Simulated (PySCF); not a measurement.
Telling isomers of C6H7F3O3 apart by NMR

PySCF calculation with GFN2-xTB structure and shieldings: GIAO PBE0/pcSseg-1; one averaged value for each set of equivalent atoms, single conformer, no solvent, non-relativistic.

References, each an isolated molecule treated in the same way: TMS for ¹H (σref 31.72), ¹³C (σref 186.93). Splittings of carbon signals by F and P are missing where no couplings were computed. Where no couplings were computed, multiplicities follow the n + 1 count of equivalent neighbours, and m marks all less simple cases (inequivalent or close neighbours, rings, F or P nearby). Shifts are as computed. Against solution values, carbons near 30 ppm lie about +3 ppm off and those near 130 ppm about +5 ppm. Of 1211 compounds with measured shifts, 218 miss one by over three times the rms of a fit or turn the order of signals round; such compounds aren't used in these exercises. OH and NH positions are gas-phase values without hydrogen bonding to other molecules.

(1) Tabulate the signals of `COC(=O)CCC(=O)C(F)(F)F`, `C/C(CO)=C(/OC=O)C(F)(F)F`, `FC(F)(F)O[C@H]1OCC12COC2` and their relative energies.

(2) What is the quickest way to tell COC(=O)CCC(=O)C(F)(F)F from C/C(CO)=C(/OC=O)C(F)(F)F?

(3) What is the quickest way to tell C/C(CO)=C(/OC=O)C(F)(F)F from FC(F)(F)O[C@H]1OCC12COC2?

(4) What is the quickest way to tell COC(=O)CCC(=O)C(F)(F)F from FC(F)(F)O[C@H]1OCC12COC2?

Answers

(1) 
```tsv
SMILES	carbon types	δC	δH	E rel. (kcal/mol)
COC(=O)CCC(=O)C(F)(F)F	3×C 2×CH2 1×CH3	198.8, 179.3, 125.8, 54.5, 34.4, 30.5	3.91 (s, 3H), 2.97 (t, 2H), 2.73 (t, 2H)	0.0
C/C(CO)=C(/OC=O)C(F)(F)F	3×C 1×CH 1×CH2 1×CH3	165.8, 150.1, 139.0, 130.2, 65.1, 18.3	8.22 (s, 1H), 4.07 (s, 2H), 3.07 (br s, 1H), 2.36 (s, 3H)	20.7
FC(F)(F)O[C@H]1OCC12COC2	2×C 1×CH 3×CH2	130.6, 109.4, 80.0, 79.1, 76.0, 49.1	5.99 (s, 1H), 5.28 (m, 1H), 4.93 (m, 1H), 4.92 (m, 1H), 4.89 (m, 1H), 4.77 (m, 1H), 4.66 (m, 1H)	48.8
```

Energies are electronic energies at PBE0/pcSseg-1 on these geometries, without zero-point or thermal terms, each for the one conformer computed, which needn't be the lowest.

(2) Both give the same number of carbon signals, but DEPT or the intensities differ. The first has a ketone carbonyl carbon (C) at 198.8 ppm, the second an ester carbonyl carbon (CH) at 165.8 ppm. In the proton spectra the most deshielded non-exchanging signals are 3.91 (s, 3H) and 8.22 (s, 1H).

(3) Both give the same number of carbon signals, but DEPT or the intensities differ. The first has an allylic methyl carbon (CH3) at 18.3 ppm, the second a quaternary sp3 carbon in a ring (C) at 49.1 ppm. Their most deshielded carbons lie at 165.8 and 130.6 ppm. In the proton spectra the most deshielded non-exchanging signals are 8.22 (s, 1H) and 5.99 (s, 1H).

(4) Both give the same number of carbon signals, but DEPT or the intensities differ. The first has a ketone carbonyl carbon (C) at 198.8 ppm, the second an sp3 carbon bearing two oxygens (CH) at 109.4 ppm. Their most deshielded carbons lie at 198.8 and 130.6 ppm. In the proton spectra the most deshielded non-exchanging signals are 3.91 (s, 3H) and 5.99 (s, 1H).

Time and hardware: 3 timed runs behind this (PBE0/pcSseg-1 NMR shielding; inputs of 19 atoms) took 58 to 61 s of wall time each, on one thread of Arm Neoverse V1 or Arm Neoverse V2 (where recorded). Some hosts were shared with other jobs, which can slow a run.
